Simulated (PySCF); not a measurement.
**A single-point calculation**

Dy(ox) (singlet in the valence; each metal's 4f electrons, 10 of them, lie in its core potential, out of spins and levels). PySCF 2.14.0, RKS PBE0, Dy lcecp-0-SVP with ECP56, O def2-SVP, C def2-SVP; non-relativistic Hamiltonian with scalar-relativistic core potentials where named; density fitting; no spin-orbit coupling. The geometry is an unrelaxed template.

```python
mol = gto.M(atom='''
Dy     0.00000     0.00000     0.00000
O      1.33000     0.00000     2.24280
O     -1.33000     0.00000     2.24280
C      0.78000     0.00000     3.39280
C     -0.78000     0.00000     3.39280
O      1.35000     0.00000     4.49280
O     -1.35000     0.00000     4.49280''',
    basis={'Dy': 'lcecp-0-SVP', 'O': 'def2-SVP', 'C': 'def2-SVP'},
    ecp={'Dy': 'lcecp-0-SVP'},
    charge=0, spin=0)
mf = dft.RKS(mol, xc='PBE0')
mf.grids.atom_grid = (50, 194)  # f atoms: unpruned, at least (60, 302)
mf = mf.density_fit()  # fitting sets: Dy AutoAux, O def2-universal-JKFIT, C def2-universal-JKFIT
mf.conv_tol = 1e-08; mf.max_cycle = 55
mf.kernel(dm0)  # dm0: free metal ions and neutral atoms
```

Run from Python with OMP_NUM_THREADS=2; the lines above give its settings. Where DIIS fails, smearing, a level shift and second-order steps follow.
It took 4.5 s on 2 threads of Intel(R) Xeon(R) Platinum 8375C CPU @ 2.90GHz (Ice Lake) (shared host), peak memory 0.6 GiB.

(1) What does the SCF print?

The 4f levels lie in the core potential and are missing. The gap is small, and the closed shell wasn't tested for a lower spin-broken solution.

(2) What are the Mulliken charges and spins?

An lcecp potential fixes the number of 4f electrons, so in runs with it no electron can move into or out of that shell; real Dy(II) is rare or takes another configuration.

Results:

(1) 
```
init E= -417.597979181933
cycle= 1 E= -381.281411348758  delta_E= 36.3  |g|= 7.04  |ddm|= 6.87
cycle= 2 E= -314.99585016588  delta_E= 66.3  |g|= 12.8  |ddm|= 20.9
cycle= 3 E= -384.677685229664  delta_E= -69.7  |g|= 5.35  |ddm|= 19.4
cycle= 4 E= -385.893481675977  delta_E= -1.22  |g|=  5.9  |ddm|= 13.4
...
cycle= 15 E= -407.388533379855  delta_E= -5.05e-08  |g|= 4.05e-05  |ddm|= 0.00213
cycle= 16 E= -407.38853338047  delta_E= -6.15e-10  |g|= 5.12e-06  |ddm|= 0.000204
Extra cycle  E= -407.388533380486  delta_E= -1.53e-11  |g|= 7.48e-06  |ddm|= 2.94e-05
converged SCF energy = -407.388533380486
```

(2) 
```
atom  charge (e)  spin (e)
 Dy1       1.143     0.000
  O2      -0.472     0.000
  O3      -0.472     0.000
  C4       0.188     0.000
  C5       0.188     0.000
  O6      -0.287     0.000
  O7      -0.287     0.000
```
The spin of the 4f electrons in the core isn't counted.
